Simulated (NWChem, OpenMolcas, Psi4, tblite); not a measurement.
## CH2NOSn (SMILES O=C=[N][SnH2]): methods side by side

CH2NOSn has 6 atoms, charge 0, and is taken as a doublet. As SMILES, `O=C=[N][SnH2]`. The shape is that of a PBE0-D4/def2-TZVP optimisation.

```xyz
6

O     1.5703   -2.1298    1.2274
C     1.0694   -1.2013    0.7247
N     0.6086   -0.2173    0.2157
Sn   -1.0685    0.5264   -0.6496
H    -0.4746    1.2991   -2.0671
H    -1.6631    1.6590    0.5026
```

Quantity: the dipole moment, in D. The values are calculated.

| level | kind | program | value (D) | CPU time |
| --- | --- | --- | --- | --- |
| GFN2-xTB | semi-empirical | tblite | 3.35 | – |
| GFN1-xTB | semi-empirical | tblite | 4.50 | – |
| UHF/def2-SVP (core potential) | Hartree–Fock | NWChem | 3.97 | – |
| USVWN5/def2-SVP (core potential) | LDA | Psi4 | 2.92 | 9.3 s |
| U-revPBE/def2-SVP (core potential) | GGA | OpenMolcas | 2.89 | – |
| UM06-L/def2-SVP (core potential) | meta-GGA | OpenMolcas | 3.20 | – |
| UM06-2X/def2-SVP (core potential) | hybrid meta-GGA | NWChem | 3.52 | – |
| U-wB97M-V/def2-SVP (core potential) | range-separated hybrid | Psi4 | 3.40 | 76 s |

The values span 2.89 to 4.50 D. Magnitudes only. Times are those of the runs behind each value, whatever else they computed, on shared processors of several kinds: orders of magnitude only.

Hardware for the timed runs behind this: one thread of various AMD EPYC and Intel Xeon processors. The hosts were shared with other jobs.
